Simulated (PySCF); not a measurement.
A side-by-side comparison of computed properties.

First species: C₅H₁₁P.
Structure used (GFN2-xTB), in Å, numbered top down from 1:
```xyz
17
C5H11P angstrom
C      3.147   -0.211   -0.906
C      2.408   -0.234    0.189
C      1.006   -0.732    0.237
P     -0.175    0.703    0.491
C     -1.748   -0.178    0.012
C     -2.900    0.805   -0.148
H      4.153    0.173   -0.909
H      2.775   -0.584   -1.848
H      2.799    0.149    1.122
H      0.869   -1.404    1.090
H      0.747   -1.264   -0.683
H      0.047    1.265   -0.777
H     -1.977   -0.894    0.808
H     -1.593   -0.740   -0.914
H     -3.064    1.354    0.776
H     -2.683    1.524   -0.936
H     -3.818    0.279   -0.405
```

Second species: C3H9FPSi (charge +1).
SMILES: `C=CC[Si@@H](F)[PH3+]`

Levels: CAM-B3LYP/def2-SVPD for HOMO energy, LUMO energy, HOMO–LUMO gap, static isotropic polarisability and electronic spatial extent ⟨r²⟩ about the centre of nuclear charge; TDDFT CAM-B3LYP/def2-SVPD for lowest singlet excitation; TDA CAM-B3LYP/def2-SVPD for lowest triplet excitation (Tamm–Dancoff); GFN2-xTB for rotational constant A and rotational constant C. Geometries: GFN2-xTB. Each structure is a single optimised conformer of the isolated species, non-relativistic unless stated; the electronic structure was computed with PySCF and density fitting.

The conformers computed, where there is a choice (atom-mapped SMILES and torsion angles):
- `[CH2:1]=[CH:2][CH2:3][PH:4][CH2:5][CH3:6]`: C1–C2–C3–P4 -109°, C2–C3–P4–C5 165°, C3–P4–C5–C6 -169°
- `[CH2:1]=[CH:2][CH2:3][Si@@H:4]([F:5])[PH3+:6]`: C1–C2–C3–Si4 96°, C2–C3–Si4–F5 -136°

Values for the first species:

```
HOMO energy                                                       : -8.11 eV
LUMO energy                                                       : 1.21 eV
HOMO–LUMO gap                                                     : 9.32 eV
Lowest singlet excitation                                         : 6.26 eV
Lowest triplet excitation (Tamm–Dancoff)                          : 4.38 eV
Static isotropic polarisability                                   : 89.3 au
Electronic spatial extent ⟨r²⟩ about the centre of nuclear charge : 1128 bohr²
Rotational constant A                                             : 8.886 GHz
Rotational constant C                                             : 1.117 GHz
```

Q: Estimate the same properties for the second species, and the change in each.

A: 
```
                                                         property       first     second  second less first
                                                      HOMO energy    -8.11 eV  -13.29 eV           -5.18 eV
                                                      LUMO energy     1.21 eV   -4.68 eV           -5.89 eV
                                                    HOMO–LUMO gap     9.32 eV    8.61 eV           -0.71 eV
                                        lowest singlet excitation     6.26 eV    5.64 eV           -0.62 eV
                         lowest triplet excitation (Tamm–Dancoff)     4.38 eV    4.26 eV           -0.12 eV
                                  static isotropic polarisability     89.3 au    78.7 au           -10.6 au
electronic spatial extent ⟨r²⟩ about the centre of nuclear charge  1128 bohr²  987 bohr²         -141 bohr²
                                            rotational constant A   8.886 GHz  2.632 GHz         -6.254 GHz
                                            rotational constant C   1.117 GHz  1.218 GHz         +0.101 GHz
```

On the first: The 8 singlets span 6.26 to 7.75 eV, and their oscillator strengths add up to 0.85. The vertical singlet–triplet gap S1 − T1 is 1.88 eV (TDDFT singlet less Tamm–Dancoff triplet; S1: HOMO→LUMO, weight 0.89; T1: HOMO−1→LUMO+1, weight 0.40, beside HOMO−1→LUMO, weight 0.24).

On the second: The polarisability is 11.66 Å³ as a volume (1 au = 0.148185 Å³), or 1.23 au for each of the 64 electrons. S1 lies 2.97 eV below the HOMO–LUMO gap; its leading configuration is HOMO→LUMO, weight 0.97.

Timing: of two timed runs behind this (TDDFT CAM-B3LYP/def2-SVPD; inputs of 15 to 17 atoms), the shorter took 47 s of wall time and the longer 72 s, on one thread (processor not recorded).
